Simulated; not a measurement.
Reactions of ClFS₂W, SMILES `[F][W](=[S])(=[S])[Cl]`.

Computed with an electronic-structure code on PBE0-D4/def2-TZVP structures; ΔE is electronic, products minus reactants. CCSD(T)/CBS adds triple-zeta CCSD(T) − MP2 to the extrapolated MP2 energy (def2 sets, frozen cores). This one scheme is used for every species. Double bonds are as drawn, so ΔE can hold a change between cis and trans. DFT in def2-TZVPP. Elements past krypton have def2 core potentials. For Br, Nb, Se, Sn, W outer-core shells are correlated without core-valence functions, which leaves a few kJ/mol of doubt a bond. Scalar relativity is left out up to krypton. One conformer a species, not always the lowest.

| reaction | PBE-D4 (kJ/mol) |
| --- | --- |
| `[F][W](=[S])(=[S])[Cl]` + `C/C=C(\F)OC` → `[CH3][W](=[S])(=[S])[Cl]` + `CO/C(F)=C/F` | 187 |
| `[F][W](=[S])(=[S])[Cl]` + `[NH2][AlH][SeH]` → `[NH2][W](=[S])(=[S])[Cl]` + `[F][AlH][SeH]` | -57 |
| `[F][W](=[S])(=[S])[Cl]` + `[O]=[Nb]([OH])([OH])[Cl]` → `[OH][W]([F])(=[S])=[S]` + `[O]=[Nb]([OH])([Cl])[Cl]` | -3 |
| `[F][W](=[S])(=[S])[Cl]` + `[CH3][Sn][Br]` → `[CH3][W]([F])(=[S])=[S]` + `[Cl][Sn][Br]` | -36 |
| `[F][W](=[S])(=[S])[Cl]` + `C[O][SnH]([OH])[Cl]` → `C[O][W]([F])(=[S])=[S]` + `[OH][SnH]([Cl])[Cl]` | -64 |
| `[F][W](=[S])(=[S])[Cl]` + `C=C/C=C\O` → `[OH][W](=[S])(=[S])[Cl]` + `C=C/C=C\F` | 32 |
| `[F][W](=[S])(=[S])[Cl]` + `[SiH3][NH][AlH][SiH2]Cl` → `[S]=[W](=[S])([Cl])[Cl]` + `F[SiH2][AlH][NH][SiH3]` | -23 |

Give the CCSD(T)/CBS values in the same order. (Estimate.)

The program gave: 184, -73, -1, -37, -57, 24, -40 kJ/mol.

Largest T1 diagnostic: 0.022, for `[CH3][W]([F])(=[S])=[S]`.

Wall-clock times of runs on species here (3 to 13 atoms): PBE-D4/def2-TZVPP single point (22 runs), 1.1 to 5.5 s each on 2 to 8 threads; CCSD(T)/def2-TZVPP single point (22 runs), 4.8 s to 5.9 min each on 2 to 8 threads, plus one NVIDIA H100 GPU for 4 of the runs. They ran on various AMD EPYC, Arm Neoverse and Intel Xeon processors (where recorded). Some hosts and some GPUs were shared, and the program was a development build.
